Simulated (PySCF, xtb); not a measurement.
CH3F3Si. Atoms are numbered in the order given.

```xyz
8

C      0.0000     0.0000     1.8048
Si     0.0000     0.0000    -0.0300
F     -1.2924    -0.7462    -0.6288
F      1.2924    -0.7462    -0.6288
F      0.0000     1.4924    -0.6288
H     -0.8929     0.5155     2.1900
H      0.8929     0.5155     2.1900
H      0.0000    -1.0310     2.1900
```
Charge 0, spin multiplicity 1.

Coordinates come from a ωB97X-D3(BJ)/def2-SVP optimisation.

Computed with C-PCM-B3LYP/def2-SVP (PySCF).

The values are the electrostatic part of the solvation free energy, E(continuum) − E(gas) at the gas-phase geometry, in a cavity of scaled van der Waals radii (PySCF's table); cavitation and dispersion terms are not included. In vacuum the orbital gap is 10.96 eV. The dipole moment in vacuum is 2.54 D.

```csv
solvent,ε,ΔG(elec) (kcal/mol),dipole (D),gap (eV)
water,78.36,-3.6,2.96,10.96
acetone,20.49,-3.4,2.94,10.97
dichloromethane,8.93,-3.2,2.91,10.97
```

For comparison, GFN2-xTB/ALPB(water) (xtb, at the GFN2-xTB geometry, all terms of that model) gives -0.4 kcal/mol.
